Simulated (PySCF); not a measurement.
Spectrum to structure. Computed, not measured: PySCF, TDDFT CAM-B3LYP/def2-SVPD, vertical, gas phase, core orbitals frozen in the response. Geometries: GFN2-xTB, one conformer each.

| state | E (eV) | λ (nm) | f |
| --- | --- | --- | --- |
| S1 | 4.44 | 279.0 | 0.044 |
| S2 | 5.65 | 219.6 | 0.013 |
| S3 | 5.90 | 210.0 | 0.014 |
| S4 | 6.48 | 191.4 | 0.052 |
| S5 | 6.62 | 187.4 | 0.0045 |
| S6 | 6.69 | 185.5 | 0.015 |
| S7 | 6.81 | 182.2 | 0.067 |
| S8 | 6.91 | 179.5 | 0.0064 |

Orbital energies (eV): HOMO-3 -10.65, HOMO-2 -10.15, HOMO-1 -9.43, HOMO -8.10, LUMO -0.49, LUMO+1 0.51, LUMO+2 1.42.

Question: Which structure fits? All have the formula C6H7FSi.
A. `C#CC1=C[C@@H](F)[SiH2]C1`
B. `FC=C1C=C[SiH2]C=C1`
C. `C=C[Si@@H]1C=CC(F)=C1`
D. `F[C@]1(C#C[SiH3])C=CC1`
E. `C=CC1=C[Si@H](F)C=C1`

Answer: C. Its S1 lies at 4.44 eV; the nearest of the others has S1 at 3.87 eV. S1 is HOMO→LUMO (98%). Löwdin shares by element: HOMO carbon 84% or more (atoms not listed hold the other 16%); LUMO carbon 69% or more (atoms not listed hold the other 31%). At the same level the other candidates give, for their lowest levels:
- `C#CC1=C[C@@H](F)[SiH2]C1`: 5.48 eV (f 0.070); 5.55 eV (f 0.209); 6.32 eV (f 0.000); 6.42 eV (f 0.004); 6.70 eV (f 0.006); T1 3.51 eV; HOMO -8.41, LUMO -0.02 eV
- `F[C@]1(C#C[SiH3])C=CC1`: 5.63 eV (f 0.004); 6.11 eV (f 0.003); 6.31 eV (f 0.019); 6.87 eV (f 0.216); 7.08 eV (f 0.041); T1 4.28 eV; HOMO -9.06, LUMO 0.38 eV
- `C=CC1=C[Si@H](F)C=C1`: 3.87 eV (f 0.055); 5.31 eV (f 0.002); 5.55 eV (f 0.033); 5.99 eV (f 0.444); 6.07 eV (f 0.304); T1 2.25 eV; HOMO -7.91, LUMO -1.09 eV
- `FC=C1C=C[SiH2]C=C1`: 5.19 eV (f 0.493); 5.51 eV (f 0.134); 5.85 eV (f 0.029); 5.88 eV (f 0.000); 6.30 eV (f 0.000); T1 2.82 eV; HOMO -7.83, LUMO -0.42 eV

Shape of the structure used: `[CH2:1]=[CH:2][Si@@H:3]1[CH:4]=[CH:5][C:6]([F:7])=[CH:8]1`: C1–C2–Si3–C4 93°.
Triplets come from the Tamm–Dancoff approximation.

Run times: 5 timed runs behind this (TDDFT CAM-B3LYP/def2-SVPD; inputs of 15 atoms) took 64 s to 1.7 min of wall time each (median 88 s), on one thread of Arm Neoverse N1 or Arm Neoverse V1. The hosts were shared, so the times are rough.
